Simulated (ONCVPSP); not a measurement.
**F (Z = 9) ONCV: all-electron and pseudo phase curves**

ONCVPSP 4.0.1 input, shortened (lines: element, Z, core and valence counts, functional; n l f; lmax; l rc ep ncon nbas qcut; lloc lpopt rc5 dvloc0; l nproj debl; icmod fcfact rcfact), PBE, fully relativistic:

```
  F 9.00    1    2        4      upf
    1    0    2.00
    2    0    2.00
    2    1    4.00
    2
    0    0.80    0.00    5   10    9.80
    1    1.80    0.00    3    7    6.60
    2    1.70    0.15    5    9    5.50
    4    1    0.75    6.00
    0    2    2.90
    1    3    2.80
    2    2    3.60
    2    0.75    0.65
```

Open shells are filled in proportion to 2j + 1.

The phase is arctan(r·R′/R) of the radial function R(r), unwrapped; energies in Ha, scanned from -3 to 5 Ha. A pole is an energy at which the radial function vanishes at the test radius. The pseudo phase is shifted by a multiple of π to meet the all-electron one at the reference energy, and phase errors are pseudo minus all-electron; the curves can meet again beyond the range given. Levels narrower than the energy grid can be missing from the lists of poles.

```csv
channel,radius (bohr),reference energy (Ha),"poles, all-electron","poles, pseudo",unbroken range about the reference energy with phases within 0.05 rad,phase error 1 Ha above the reference energy (rad)
s,0.81,-1.74,none,none,the whole range,-0.000
p3/2,1.83,-1.04,"-0.80, 3.80","-0.81, 3.80",the whole range,-0.000
p1/2,1.83,-1.04,"-0.81, 3.80","-0.81, 3.80",the whole range,-0.000
d5/2,1.72,0.15,3.05,3.05,the whole range,-0.000
d3/2,1.72,0.15,3.05,3.05,the whole range,-0.000
```

Phases in the p1/2 channel:

```json
{"E (Ha)": "-2.98", "all-electron": "1.233", "pseudo": "1.233"}
{"E (Ha)": "-2.54", "all-electron": "1.175", "pseudo": "1.175"}
{"E (Ha)": "-2.10", "all-electron": "1.070", "pseudo": "1.070"}
{"E (Ha)": "-1.66", "all-electron": "0.794", "pseudo": "0.794"}
{"E (Ha)": "-1.22", "all-electron": "-0.650", "pseudo": "-0.650"}
{"E (Ha)": "-0.78", "all-electron": "-1.596", "pseudo": "-1.596"}
{"E (Ha)": "-0.34", "all-electron": "-1.867", "pseudo": "-1.867"}
{"E (Ha)": "0.10", "all-electron": "-2.134", "pseudo": "-2.134"}
{"E (Ha)": "0.54", "all-electron": "-2.649", "pseudo": "-2.650"}
{"E (Ha)": "0.98", "all-electron": "-3.564", "pseudo": "-3.564"}
{"E (Ha)": "1.42", "all-electron": "-4.141", "pseudo": "-4.141"}
{"E (Ha)": "1.86", "all-electron": "-4.385", "pseudo": "-4.385"}
{"E (Ha)": "2.30", "all-electron": "-4.512", "pseudo": "-4.512"}
{"E (Ha)": "2.74", "all-electron": "-4.591", "pseudo": "-4.591"}
{"E (Ha)": "3.18", "all-electron": "-4.649", "pseudo": "-4.649"}
{"E (Ha)": "3.62", "all-electron": "-4.695", "pseudo": "-4.695"}
{"E (Ha)": "4.06", "all-electron": "-4.737", "pseudo": "-4.737"}
{"E (Ha)": "4.50", "all-electron": "-4.779", "pseudo": "-4.779"}
{"E (Ha)": "4.94", "all-electron": "-4.827", "pseudo": "-4.827"}
```

Time and hardware: the ONCVPSP run behind this needed 6.8 s on one thread (processor not recorded).
